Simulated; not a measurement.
Values are calculated unless marked as measured or tabulated.
All-electron atom: Th+ in [Rn] 6d1 7s2 (the NIST ground configuration). Code: a radial shooting solver on a logarithmic mesh with Libxc functionals. Model: Dirac Kohn-Sham, PBEsol, spin-unpolarised, spherical densities, finite nucleus; open shells fill j = l - 1/2 first; Fermi nuclear charge, rms radius 5.7848 fm.

Normalised radial functions P(r) = r R(r) (large component), r in bohr:

```
   r/bohr * 5d3/2, o 6s1/2, + 6d5/2 (the largest magnitude, 1.21, reaches the edge; | marks zero, & curves that meet)
 0.001729                             & o
 0.002029                             & o
 0.002381                             & o
 0.002794                             & o
 0.003279                             &  o
 0.003848                             &  o
 0.004515                             &  o
 0.005341                             &  o
 0.006268                             &  o
 0.007356                             &  o
 0.008632                             & o
  0.01013                             & o
  0.01189                             &o
  0.01395                             +&
  0.01637                             &*
  0.01921                            o+*
  0.02273                           o + *
  0.02667                          o  |+*
   0.0313                         o   |+ *
  0.03673                         o   |+  *
   0.0431                         o   | +   *
  0.05058                          o  | +    *
  0.05935                            o| +     *
  0.06965                             |o +      *
  0.08174                             |  &      *
  0.09669                             |  + o    *
   0.1135                             |  +  o *
   0.1332                             | +  &
   0.1563                             & o
   0.1834                        *  o+|
   0.2152                  *    o  +  |
   0.2525               *     o   +   |
   0.2963              *       o  +   |
   0.3477                  *       &  |
   0.4114                          * +|   o
   0.4827                             | +   *   o
   0.5665                             |    +      o   *
   0.6648                             |      +  o            *
   0.7801                             |  o   +                   *
   0.9155                      o      |    +                    *
    1.074             o               | +                   *
    1.261        o                 +  |                *
     1.48       o              +      |          *
     1.75          o       +          |     *
    2.054               &             |  *
     2.41              +     o        |*
    2.828               +        o    *
    3.319                 +         o *
    3.895                   +        o*
    4.571                      +      &
    5.364                         +   &
    6.295                           + &
    7.446                            +&
    8.738                             &
    10.25                             &
    12.03                             &
    14.12                             &
```

5d3/2: eigenvalue -101.86 eV, 2 radial nodes at r = 0.158, 0.436 bohr, <r> = 0.914 bohr, 90 % of the charge inside 1.33 bohr. 6s1/2: eigenvalue -52.933 eV, 5 radial nodes at r = 0.0160, 0.0656, 0.169, 0.373, 0.816 bohr, <r> = 1.53 bohr, 90 % of the charge inside 2.17 bohr. 6d5/2 (empty): eigenvalue -9.221 eV, 3 radial nodes at r = 0.162, 0.436, 1.14 bohr, <r> = 2.91 bohr, 90 % of the charge inside 4.37 bohr.

Timing: the calculation behind this took 0.29 s on one thread (processor not recorded).
